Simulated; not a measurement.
The gradient vanishes at this geometry of [BH4O3]+.

```xyz
8

O      1.0571    -1.0469    -0.2203
B      0.3479     0.0521    -0.0362
O      0.6879     1.3239    -0.0331
O     -1.0778    -0.3531     0.2008
H      2.0093    -0.9598    -0.3423
H      0.1143     2.0586     0.1966
H     -1.2897    -1.3001     0.1272
H     -1.8491     0.2256     0.1075
```
Charge +1, spin multiplicity 1.

Problem. Minimum or saddle, according to PBE0/def2-TZVP, restricted?

Solution. Minimum. Vibrational wavenumbers (cm⁻¹): 178, 361, 384, 392, 433, 538, 617, 723, 831, 910, 961, 1245, 1649, 1693, 3703, 3808, 3856, 3901.
